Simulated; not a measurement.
Ta3+, 70 electrons, occupied as [Xe] 4f14 5d2. Calculated with a radial shooting solver on a logarithmic mesh with Libxc functionals: scalar-relativistic Kohn-Sham, HCTH/407, spin-unpolarised, spherical densities, point nucleus.

Local quantities along the radius. ELF = 1/(1 + alpha^2) is the electron localisation function; alpha = (tau - tau_W)/tau_unif compares the Pauli kinetic energy density with that of the uniform gas. tau is taken from the large components.

r (bohr)     ELF    alpha
0.0008027  0.999  0.02267
0.0009345  0.999  0.02309
0.001088   0.999  0.02367
0.001266   0.999  0.02446
0.001474   0.999  0.02549
0.001716   0.999  0.02683
0.001998   0.999  0.02855
0.002326   0.999  0.03077
0.002708   0.999  0.03362
0.003153   0.999  0.03733
0.00367    0.998  0.04219
0.004273   0.998  0.04867
0.004974   0.997  0.05744
0.005791   0.995  0.06957
0.006741   0.993  0.08673
0.007911   0.987   0.1133
0.00921    0.978   0.1513
0.01072    0.958   0.2096
0.01248    0.917   0.3008
0.01453    0.836   0.4435
0.01692    0.697   0.6593
0.01969    0.525   0.9517
0.02293    0.388    1.257
0.02669    0.331    1.421
0.03107    0.363    1.326
0.03617    0.471    1.059
0.04211    0.610   0.7994
0.04902    0.711   0.6379
0.05707    0.742   0.5889
0.06644    0.696   0.6614
0.07734    0.561   0.8839
0.09004    0.402    1.219
0.1048     0.345    1.379
0.122      0.434    1.143
0.1421     0.602   0.8127
0.1654     0.713   0.6349
0.1925     0.706   0.6450
0.2241     0.545   0.9131
0.2609     0.313    1.481
0.3038     0.278    1.612
0.3536     0.469    1.064
0.4117     0.663   0.7131
0.4793     0.713   0.6339
0.5579     0.652   0.7303
0.6495     0.506   0.9876
0.7562     0.369    1.309
0.8803     0.350    1.362
1.033      0.459    1.085
1.203      0.573   0.8628
1.4        0.596   0.8231
1.63       0.506   0.9886
1.897      0.324    1.446
2.209      0.149    2.389
2.572      0.058    4.042
2.994      0.022    6.603
3.485      0.008    10.90
4.057      0.002    20.27
4.723      0.000    45.89
5.499      0.000    130.5
6.401      0.000    478.2

On this mesh the ELF has minima near r = 0.027, 0.10, 0.30, 0.88 bohr, which separate the shells, and maxima near 0.057 (0.74), 0.17 (0.71), 0.48 (0.71), 1.4 (0.60).

Timing: the calculation behind this took 0.24 s of wall time on one thread (processor not recorded).
